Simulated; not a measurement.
The gradient vanishes at this geometry of C2H4OSi (drawn as OC1=C[SiH2]1) (point group Cs).

```xyz
8

O      1.7585    -0.9080     0.0537
C      0.5692    -0.2778     0.0228
C      0.0357     0.9212     0.3150
Si    -1.2129    -0.2497    -0.3297
H      2.4335    -0.2877     0.3980
H      0.3609     1.8864     0.7035
H     -1.7402    -0.1600    -1.7257
H     -2.2047    -0.9245     0.5623
```
Charge 0, spin multiplicity 1.

Q: Is this stationary point a minimum or a saddle point for PBE/def2-TZVP, restricted? Give the evidence from the Hessian.

A: Minimum. Harmonic wavenumbers (cm⁻¹): 327, 338, 477, 559, 629, 642 (the lowest ones). Another start of this set ends 0.69 kcal/mol lower at this level (same bonds; that end against this one: another conformation, H–O–C–Si torsions 0° against 180°; Cs).
